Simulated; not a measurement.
Species: the radon ion Rn44+. Configuration: [Kr] 4d6.

All-electron calculation, scalar-relativistic Kohn-Sham, BLYP, spin-polarised, spherical densities, finite nucleus; open shells are filled with parallel spins first (spin-orbit coupling, left out, can overturn this in heavy ions); Fermi nuclear charge, rms radius 5.6915 fm. Program: a radial shooting solver on a logarithmic mesh with Libxc functionals.

Energy parts (eV):
part                       energy
total                  -606285.01
kinetic                 699686.91
electron-nucleus      -1430169.17
Hartree                 133366.58
exchange-correlation     -9169.33

Orbitals (lengths in bohr, moments of r in powers of bohr):
| orbital | occ. | eigenvalue (eV) | <r^4> | <1/r> |
|---|---|---|---|---|
| 1s up | 1 | -100620.4 | 2.784e-07 | 109.2 |
| 1s down | 1 | -100620.3 | 2.784e-07 | 109.2 |
| 2s up | 1 | -20014.37 | 0.00003930 | 25.71 |
| 2s down | 1 | -20009.04 | 0.00003929 | 25.71 |
| 2p up | 3 | -17292.40 | 0.00003369 | 22.18 |
| 2p down | 3 | -17287.91 | 0.00003367 | 22.19 |
| 3s up | 1 | -6420.671 | 0.001344 | 9.604 |
| 3s down | 1 | -6418.009 | 0.001341 | 9.606 |
| 3p up | 3 | -5647.382 | 0.001511 | 8.601 |
| 3p down | 3 | -5644.426 | 0.001507 | 8.603 |
| 3d up | 5 | -4920.122 | 0.001136 | 8.033 |
| 3d down | 5 | -4915.669 | 0.001133 | 8.032 |
| 4s up | 1 | -2853.139 | 0.02092 | 4.537 |
| 4s down | 1 | -2840.518 | 0.02097 | 4.536 |
| 4p up | 3 | -2572.850 | 0.02538 | 4.144 |
| 4p down | 3 | -2560.444 | 0.02547 | 4.140 |
| 4d up | 5 | -2286.263 | 0.02661 | 3.861 |
| 4d down | 1 | -2273.830 | 0.02675 | 3.859 |

The highest occupied level is 4d down at -2273.8 eV. The density falls to 0.001 e/bohr^3 at r = 0.95 bohr. The electron density at the nucleus is 4.096e+06 e/bohr^3 (large components only).

Time and hardware: the calculation behind this took 0.25 s of wall time on one thread (processor not recorded).
